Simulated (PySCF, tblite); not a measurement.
Isomers of C7H10F2O2. All values are computed: GFN2-xTB (tblite) harmonic vibrations without scaling, gas phase. This tight-binding method is rough: wavenumbers can miss measured ones by several per cent, in bad cases by 10 to 20. One conformer each.

Electronic energies: PBE0/pcSseg-1 single points on the GFN2-xTB geometries (PySCF, gas phase).

| SMILES | electronic energy, lowest = 0 (kJ/mol) |
| --- | --- |
| C=CC[C@@H]1OC[C@H]1OC(F)F | 141.9 |
| C=C1[C@@H](COC)[C@H]1OC(F)F | 211.2 |
| FC(F)O[C@@]12CCCC[C@@H]1O2 | 13.5 |
| C=CCOC(=O)[C@H](C)C(F)F | 0.0 |

How do GFN2-xTB zero-point energies change the relative energies?

```tsv
SMILES	ZPE (kJ/mol)	of it from modes above 1550 cm⁻¹	electronic (kJ/mol)	with ZPE, lowest = 0 (kJ/mol)	lowest mode (cm⁻¹)	rings
C=CCOC(=O)[C@H](C)C(F)F	418.3	201.6	0.0	0.0	8i	0
FC(F)O[C@@]12CCCC[C@@H]1O2	432.8	178.5	13.5	28.1	43	2
C=CC[C@@H]1OC[C@H]1OC(F)F	421.4	188.6	141.9	145.0	30	1
C=C1[C@@H](COC)[C@H]1OC(F)F	416.9	188.8	211.2	209.8	30	1
```

The zero-point energies span 15.9 kJ/mol, from `C=C1[C@@H](COC)[C@H]1OC(F)F` to `FC(F)O[C@@]12CCCC[C@@H]1O2`. Slightly imaginary modes are left out of the zero-point energy: `C=CCOC(=O)[C@H](C)C(F)F` 7.6i cm⁻¹. The order is unchanged.

And how do the electronic energies of GFN2-xTB itself compare?

`C=CCOC(=O)[C@H](C)C(F)F` 81.5; `FC(F)O[C@@]12CCCC[C@@H]1O2` 0.0; `C=CC[C@@H]1OC[C@H]1OC(F)F` 164.2; `C=C1[C@@H](COC)[C@H]1OC(F)F` 214.2 kJ/mol, lowest = 0. Against the energies above, taken from the same isomer `C=CCOC(=O)[C@H](C)C(F)F`, the largest difference is 95.0 kJ/mol.

What do entropy and thermal enthalpy add at 298.15 K and 1 bar (rigid rotor, harmonic oscillator, one conformer each)?

| SMILES | point group | symmetry number | S (J/(mol K)) | H − H(0) (kJ/mol) | ZPE + H − H(0) − TS (kJ/mol) |
| --- | --- | --- | --- | --- | --- |
| FC(F)O[C@@]12CCCC[C@@H]1O2 | C1 | 1 | 419.6 | 28.74 | 336.5 |
| C=CC[C@@H]1OC[C@H]1OC(F)F | C1 | 1 | 462.0 | 32.59 | 316.2 |
| C=C1[C@@H](COC)[C@H]1OC(F)F | C1 | 1 | 463.7 | 34.03 | 312.7 |

Not tabulated: `C=CCOC(=O)[C@H](C)C(F)F` (lowest mode only 8i cm⁻¹).

Wall-clock times with 21 atoms in the input, where recorded: PBE0/pcSseg-1 NMR shielding in PySCF (4 runs), 51 s to 2.3 min each. They ran on one thread of Arm Neoverse V1 or Intel Xeon Platinum 8259CL (where recorded). Some hosts were shared with other jobs, which can slow a run.
